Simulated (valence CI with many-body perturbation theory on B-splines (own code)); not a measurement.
# E1 transitions of Cn LXXIX

Calculated by valence CI with perturbative core correlation (CI+MBPT): six valence electrons over a frozen Dirac-Fock core [Ar] 3d10, a basis of 9 s, 9 p, 8 d, 6 f, 3 g, 1 h functions for each j, with the one-electron correlation potential Σ1 (screened to all orders), the two-electron term Σ2, the three-electron term Σ3, Breit, model QED; selected single and double excitations, second order for the rest, scaled by the run's own slope (own B-spline code, finite nucleus).

No measured spectrum was set against this ion. As an estimate, large intervals hold to a few tenths of a per cent, small ones and those within an open d or f shell to about a per cent. Among the levels kept, up to 700 cm⁻¹ of a level comes from second order outside the variational space, and about a tenth of that is noise between levels of different J, which matters for small intervals. The start configuration was taken from a lighter ion of the sequence.

Lines 1 to 50 of 173 in falling wavelength, among levels below 1217.7 eV, chosen from the strongest by gf and those to the six lowest levels. Wavelengths and rates use the calculated energies. Electric multipoles are in the length gauge with retardation, E1 and E2 with the static RPA response of the core. Weak lines are less certain than strong ones. Lines between different terms over intervals too small for the method are left out, as are lines whose strength nearly cancels. The highest levels of a list are the least certain.

Levels are named by their leading jj configuration (3d3/2^4 stands for four electrons in 3d with j = 3/2), which in mixed levels can hold well under half, so a name can repeat and another be missing.

```csv
λ vac (Å),Upper,Lower,A (s⁻¹),S (a.u.) with core polarisation,S without
123.8,(4s^2 4p1/2^2 4d3/2^2) J=2,(4s^2 4p1/2^2 4p3/2 4d5/2) J=1,8.45e+06,3.96e-05,4.07e-05
115.3,(4s^2 4p1/2^2 4d3/2^2) J=2,(4s^2 4p1/2^2 4p3/2 4d5/2) J=3,9.80e+06,3.71e-05,3.86e-05
86.78,(4s^2 4p1/2^2 4d3/2 4f5/2) J=3,(4s^2 4p1/2^2 4d5/2^2) J=2,7.46e+06,1.68e-05,1.74e-05
84.13,(4s^2 4p1/2^2 4d3/2 4f5/2) J=3,(4s^2 4p1/2^2 4d5/2^2) J=4,2.98e+07,6.14e-05,6.37e-05
63.81,(4s^2 4p1/2^2 4d3/2 4f7/2) J=4,(4s^2 4p1/2^2 4d5/2^2) J=4,5.95e+07,6.87e-05,7.12e-05
63.44,(4s^2 4p1/2^2 4d3/2 4f7/2) J=3,(4s^2 4p1/2^2 4d5/2^2) J=2,3.18e+07,2.80e-05,2.92e-05
62.01,(4s^2 4p1/2^2 4d3/2 4f7/2) J=3,(4s^2 4p1/2^2 4d5/2^2) J=4,1.43e+08,1.18e-04,1.23e-04
61.27,(4s^2 4p1/2^2 4d3/2 4f7/2) J=2,(4s^2 4p1/2^2 4d5/2^2) J=2,4.86e+07,2.76e-05,2.87e-05
60.99,(4s^2 4p1/2^2 4d3/2 4f7/2) J=5,(4s^2 4p1/2^2 4d5/2^2) J=4,1.45e+07,1.79e-05,1.87e-05
58.34,(4s 4p1/2^2 4p3/2^3) J=2,(4s^2 4p1/2 4p3/2^3) J=2,3.84e+10,1.88e-02,1.98e-02
56.40,(4s 4p1/2^2 4p3/2^3) J=2,(4s^2 4p1/2 4p3/2^3) J=1,5.05e+10,2.24e-02,2.35e-02
55.08,(4s^2 4p1/2^2 4d3/2 4f5/2) J=2,(4s^2 4p1/2^2 4p3/2 4f7/2) J=2,5.48e+07,2.26e-05,2.34e-05
53.76,(4s^2 4p1/2^2 4d3/2 4f5/2) J=4,(4s^2 4p1/2^2 4p3/2 4f7/2) J=4,1.31e+08,9.04e-05,9.42e-05
53.32,(4s^2 4p1/2^2 4d3/2 4f5/2) J=4,(4s^2 4p1/2^2 4p3/2 4f7/2) J=3,2.91e+07,1.96e-05,2.04e-05
52.91,(4s 4p1/2^2 4p3/2^3) J=1,(4s^2 4p1/2 4p3/2^3) J=2,1.21e+11,2.65e-02,2.78e-02
52.07,(4s^2 4p1/2^2 4d3/2 4f5/2) J=3,(4s^2 4p1/2^2 4p3/2 4f7/2) J=2,5.49e+07,2.68e-05,2.77e-05
51.31,(4s 4p1/2^2 4p3/2^3) J=1,(4s^2 4p1/2 4p3/2^3) J=1,2.50e+10,4.99e-03,5.23e-03
49.55,(4s^2 4p1/2^2 4d3/2 4f5/2) J=3,(4s^2 4p1/2^2 4p3/2 4f7/2) J=4,1.22e+09,5.15e-04,5.34e-04
49.17,(4s^2 4p1/2^2 4d3/2 4f5/2) J=3,(4s^2 4p1/2^2 4p3/2 4f7/2) J=3,2.47e+08,1.02e-04,1.05e-04
45.13,(4s^2 4p1/2^2 4d3/2 4f5/2) J=4,(4s^2 4p1/2^2 4p3/2 4f5/2) J=4,1.48e+10,6.03e-03,6.27e-03
43.68,(4s^2 4p1/2^2 4d3/2 4d5/2) J=3,(4s^2 4p1/2^2 4p3/2 4d5/2) J=3,9.54e+09,2.75e-03,2.86e-03
43.62,(4s^2 4p1/2^2 4d3/2 4d5/2) J=2,(4s^2 4p1/2^2 4p3/2 4d5/2) J=1,1.64e+10,3.36e-03,3.50e-03
43.27,(4s^2 4p1/2^2 4d3/2 4d5/2) J=4,(4s^2 4p1/2^2 4p3/2 4d5/2) J=3,6.31e+09,2.27e-03,2.36e-03
42.78,(4s^2 4p1/2^2 4d3/2 4d5/2) J=1,(4s^2 4p1/2^2 4p3/2 4d5/2) J=1,1.77e+10,2.05e-03,2.13e-03
42.78,(4s^2 4p1/2^2 4d3/2 4f5/2) J=2,(4s^2 4p1/2^2 4p3/2 4f5/2) J=1,3.32e+10,6.41e-03,6.65e-03
42.73,(4s^2 4p1/2^2 4p3/2 4d3/2) J=1,(4s^2 4p1/2^2 4p3/2^2) J=0,3.80e+10,4.39e-03,4.56e-03
42.65,(4s^2 4p1/2^2 4d3/2 4f7/2) J=3,(4s^2 4p1/2^2 4p3/2 4f7/2) J=2,4.69e+10,1.26e-02,1.30e-02
42.54,(4s^2 4p1/2^2 4d3/2 4f5/2) J=4,(4s^2 4p1/2^2 4p3/2 4f5/2) J=3,1.36e+10,4.64e-03,4.82e-03
42.52,(4s^2 4p1/2^2 4d3/2 4d5/2) J=2,(4s^2 4p1/2^2 4p3/2 4d5/2) J=3,2.86e+10,5.43e-03,5.64e-03
42.34,(4s 4p1/2^2 4p3/2^3) J=2,(4s^2 4p1/2^2 4p3/2 4f7/2) J=3,7.20e+07,1.35e-05,1.42e-05
42.12,(4s^2 4p1/2^2 4d3/2 4f5/2) J=3,(4s^2 4p1/2^2 4p3/2 4f5/2) J=4,2.62e+10,6.76e-03,7.01e-03
41.72,(4s^2 4p1/2^2 4d3/2 4f7/2) J=4,(4s^2 4p1/2^2 4p3/2 4f7/2) J=4,2.12e+10,6.84e-03,7.09e-03
41.72,(4s^2 4p1/2^2 4d3/2^2) J=2,(4s^2 4p1/2^2 4p3/2 4d3/2) J=3,4.19e+10,7.50e-03,7.79e-03
41.68,(4s^2 4p1/2^2 4d3/2^2) J=2,(4s^2 4p1/2^2 4p3/2 4d3/2) J=1,4.99e+10,8.91e-03,9.25e-03
41.66,(4s^2 4p1/2^2 4d3/2 4f7/2) J=2,(4s^2 4p1/2^2 4p3/2 4f7/2) J=2,2.75e+10,4.90e-03,5.09e-03
41.60,(4s^2 4p1/2^2 4d3/2 4f5/2) J=2,(4s^2 4p1/2^2 4p3/2 4f5/2) J=3,2.87e+10,5.10e-03,5.29e-03
41.49,(4s^2 4p1/2^2 4p3/2 4d3/2) J=2,(4s^2 4p1/2^2 4p3/2^2) J=2,5.44e+10,9.58e-03,9.95e-03
41.46,(4s^2 4p1/2^2 4d3/2 4f7/2) J=4,(4s^2 4p1/2^2 4p3/2 4f7/2) J=3,4.40e+10,1.39e-02,1.45e-02
41.38,(4s^2 4p1/2^2 4d3/2 4f7/2) J=4,(4s^2 4p1/2^2 4p3/2 4f7/2) J=5,2.81e+10,8.84e-03,9.18e-03
41.17,(4s^2 4p1/2^2 4d3/2 4d5/2) J=3,(4s^2 4p1/2^2 4p3/2 4d5/2) J=2,3.43e+10,8.26e-03,8.58e-03
40.95,(4s^2 4p1/2^2 4d3/2 4f7/2) J=3,(4s^2 4p1/2^2 4p3/2 4f7/2) J=4,3.93e+10,9.33e-03,9.69e-03
40.69,(4s^2 4p1/2^2 4d3/2 4f7/2) J=3,(4s^2 4p1/2^2 4p3/2 4f7/2) J=3,2.64e+08,6.15e-05,6.37e-05
40.68,(4s^2 4p1/2^2 4d3/2^2) J=2,(4s^2 4p1/2^2 4p3/2 4d3/2) J=2,5.83e+10,9.68e-03,1.01e-02
40.52,(4s^2 4p1/2^2 4d3/2 4f5/2) J=3,(4s^2 4p1/2^2 4p3/2 4f5/2) J=2,4.45e+10,1.02e-02,1.06e-02
40.50,(4s^2 4p1/2^2 4d3/2 4f7/2) J=5,(4s^2 4p1/2^2 4p3/2 4f7/2) J=4,3.98e+10,1.44e-02,1.49e-02
40.49,(4s^2 4p1/2^2 4p3/2 4d3/2) J=1,(4s^2 4p1/2^2 4p3/2^2) J=2,8.88e+10,8.73e-03,9.06e-03
40.46,(4s^2 4p1/2^2 4p3/2 4d3/2) J=3,(4s^2 4p1/2^2 4p3/2^2) J=2,1.88e+10,4.31e-03,4.48e-03
40.18,(4s^2 4p1/2^2 4d3/2 4f7/2) J=5,(4s^2 4p1/2^2 4p3/2 4f7/2) J=5,6.60e+10,2.32e-02,2.41e-02
40.14,(4s^2 4p1/2^2 4d3/2 4d5/2) J=2,(4s^2 4p1/2^2 4p3/2 4d5/2) J=2,2.22e+09,3.55e-04,3.68e-04
40.14,(4s^2 4p1/2^2 4p3/2 4f5/2) J=2,(4s^2 4p1/2^2 4p3/2 4d5/2) J=1,9.17e+09,1.46e-03,1.52e-03
```

The calculation behind this needed 9.9 min of wall time on one thread of Intel Xeon at 2.3 GHz. The host was shared with other jobs, which can slow a run.
